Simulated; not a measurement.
A set of 12 reactions (substitution), with CCSD(T)/CBS values in kJ/mol:

```csv
reaction,ΔE
`CC(C)NC(C)(C)C` + `[F][Ga]([F])[SeH]` → `C[Se][Ga]([F])[F]` + `CCNC(C)(C)C`,12.7
`CCCCCC(C)(C)C` + `[NH2][In]([OH])[SH]` → `C[O][In]([NH2])[SH]` + `CCCCCC(C)C`,66.8
`F[CH2][AlH][O][SiH3]` + `O[SiH2]O` → `O[SiH2]OCF` + `[AlH2][O][SiH3]`,32.2
`B/C=C(/O)F` + HCl → `B/C=C(\F)Cl` + H₂O,30.0
`O=CCC(F)(F)F` + `CBO` → `CBOC=O` + `CC(F)(F)F`,-27.6
`CCCC(C)C` + `C=N` → `C=NCC` + `CC(C)C`,5.5
`C[CH2][AlH2]` + `N[SiH2]N` → `N[SiH2]N[CH2][AlH2]` + CH₄,35.5
`OCN[SiH3]` + `C=N` → `C=NCN[SiH3]` + H₂O,-26.0
`C[CH2][GaH][NH2]` + `C[NH][SnH]([F])[Cl]` → `CC[N](C)[SnH]([F])[Cl]` + `[NH2][GaH2]`,38.7
`N[SiH](C=O)CO` + `C#CS` → `C#CSCO` + `N[SiH2]C=O`,11.7
`N=C(O)[SiH2][SiH3]` + HCl → `N=C(O)Cl` + `[SiH3][SiH3]`,44.8
`C#CC=[Se]` + `SS` → `C#CSS` + `C=[Se]`,34.0
```

Computed with an electronic-structure code on PBE0-D4/def2-TZVP structures; ΔE is electronic, products minus reactants. CBS: MP2 limit from def2 TZ/QZ plus the TZ coupled-cluster correction, frozen cores. This one scheme is used for every species. Double bonds are as drawn, so ΔE can hold a change between cis and trans. Functionals use def2-TZVPP. B3LYP here is the variant with VWN-RPA as its local correlation; programs differ in this. def2 core potentials past Kr. For Ga, In, Se, Sn outer-core shells are correlated without core-valence functions, which leaves a few kJ/mol of doubt a bond. Scalar relativity is left out up to krypton. One conformer a species, not always the lowest.

(1) Give the mean, mean absolute and largest difference (level minus CCSD(T)/CBS, kJ/mol) for: PBE0-D4, B3LYP-D4, ωB97M-V, B2PLYP, PBE, r2SCAN, B3LYP, HF/def2-TZVPP, SCS-MP2/def2-TZVPP, CCSD/def2-TZVPP, CCSD(T)/def2-TZVPP, SCS-MP2/def2-QZVPP, HF/CBS(def2), CCSD/CBS(def2). (Estimate.)

The largest T1 diagnostic in the set is 0.016, for `C#CC=[Se]` (customary mark 0.02).

CCSD(T)/CBS is a level of theory with its own doubt, and the functionals carry their triple-zeta basis error, so these figures describe this set and don't rank the functionals.

Answers

(1) Computed: 
| level | mean | mean absolute | largest |
| --- | --- | --- | --- |
| PBE0-D4 | -1.8 | 5.0 | -10.1 |
| B3LYP-D4 | -2.9 | 6.2 | -12.2 |
| ωB97M-V | -0.2 | 3.5 | 10.5 |
| B2PLYP | -2.3 | 5.7 | -11.4 |
| PBE | -3.5 | 7.8 | -15.9 |
| r2SCAN | -2.6 | 7.0 | -14.3 |
| B3LYP | -3.1 | 9.1 | -21.8 |
| HF/def2-TZVPP | -3.1 | 11.2 | -25.5 |
| SCS-MP2/def2-TZVPP | -1.4 | 2.2 | -6.8 |
| CCSD/def2-TZVPP | 0.5 | 2.9 | 8.7 |
| CCSD(T)/def2-TZVPP | -0.1 | 2.2 | 5.8 |
| SCS-MP2/def2-QZVPP | -1.3 | 1.4 | -3.7 |
| HF/CBS(def2) | -3.3 | 11.1 | -26.0 |
| CCSD/CBS(def2) | 0.6 | 1.3 | 2.8 |

Wall times of runs on species here (2 to 29 atoms): PBE0-D4/def2-TZVPP single point (45 runs), 0.2 to 15 s each on 2 to 6 threads, plus one NVIDIA H100 GPU for 7 of the runs; wB97M-V/def2-TZVPP single point (45 runs), 0.55 to 37 s each on 2 to 6 threads, plus one NVIDIA H100 GPU for 7 of the runs; MP2/def2-QZVPP single point (35 runs), 4.2 to 68 s each on 2 to 6 threads, plus one NVIDIA H100 GPU for 7 of the runs; PBE0-D4/def2-TZVP vibrational analysis (34 runs), 0.8 s to 6.7 min each on 2 to 4 threads, plus one NVIDIA H100 GPU for one of the runs. They ran on various AMD EPYC, Arm Neoverse and Intel Xeon processors (where recorded). Some hosts and some GPUs were shared, so the times are rough. The program was a development build.
